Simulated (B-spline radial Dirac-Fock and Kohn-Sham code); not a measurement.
# Core and valence levels of Ra⁴⁶⁺

System: Ra⁴⁶⁺, configuration [Kr] 4d6; nuclear rms radius 5.7211 fm (A = 226).

Input file task.json (cfg lists n, l and occupation; rrms is the nuclear radius in fm):

```json
{"items": [{
  "Z": 88,
  "q": 46,
  "cfg": [[1, 0, 2], [2, 0, 2], [2, 1, 6], [3, 0, 2], [3, 1, 6], [3, 2, 10], [4, 0, 2], [4, 1, 6], [4, 2, 6]],
  "A": 226,
  "rrms": 5.7211,
  "do": ["binding"]
}]}
```

Command: `python xray_run.py task.json out`

Method: Dirac-Fock (average of configuration) total-energy differences with a finite nucleus, the Breit interaction including its frequency dependence, and self-energy and vacuum-polarisation corrections. Computed with an atomic code on a B-spline grid. The model has no electron correlation. Energies are counted from the vacuum level.

All terms are in eV, carry their sign (relaxation lowers the binding energy) and add up to the binding energy; ⟨r⟩ is the mean radius of the orbital in the initial state.

```tsv
subshell	−ε (Koopmans)	relaxation	Breit	self-energy	vacuum polarisation	binding energy	⟨r⟩ (bohr)
K (1s)	106848.5	-68.76	-413.17	-285.73	66.97	106147.8	0.015
L1 (2s)	21591.8	-29.36	-51.18	-45.35	10.16	21476.1	0.060
L2 (2p1/2)	20842.9	-34.63	-83.58	-3.03	0.99	20722.6	0.049
L3 (2p3/2)	17762.8	-29.61	-46.73	-4.04	-0.32	17682.1	0.059
M1 (3s)	7033.3	-8.30	-10.78	-10.85	2.40	7005.8	0.156
M2 (3p1/2)	6699.9	-9.33	-17.56	-1.00	0.26	6672.2	0.147
M3 (3p3/2)	5974.7	-7.74	-9.46	-1.10	-0.10	5956.3	0.163
M4 (3d3/2)	5449.5	-10.13	-7.96	0.71	-0.11	5432.0	0.141
M5 (3d5/2)	5300.1	-9.45	-5.41	0.32	-0.10	5285.4	0.146
N1 (4s)	3138.1	-1.36	-3.33	-3.39	0.75	3130.8	0.319
N2 (4p1/2)	2983.8	-1.49	-5.29	-0.30	0.08	2976.8	0.315
N3 (4p3/2)	2756.4	-1.22	-2.79	-0.34	-0.03	2752.1	0.340
N4,5 (4d)	2498.0	-1.33	-1.73	0.14	-0.03	2495.1	0.336
```

For the deepest level, K (1s), the Breit terms make up -0.389 % of the binding energy, QED -0.206 % and orbital relaxation -0.065 %.

Spin-orbit splittings: 2p 3040.5 eV, 3p 715.9 eV, 3d 146.6 eV, 4p 224.8 eV.

Going to the tabulated ground configuration of the next ion removes an electron from N4,5 (4d), computed at 2495.1 eV. NIST lists 2477 ± 4 eV as the ionisation energy of this species (theoretical), -18.07 eV from the computed value. Where a p, d or f shell is open in either ion the computed value averages over both j values and all terms, while the table refers to the lowest levels; that difference holds spin-orbit splitting (largest in heavy or highly charged ions), term energies where several electrons share open shells, and correlation, and it can reach 10 % or more.
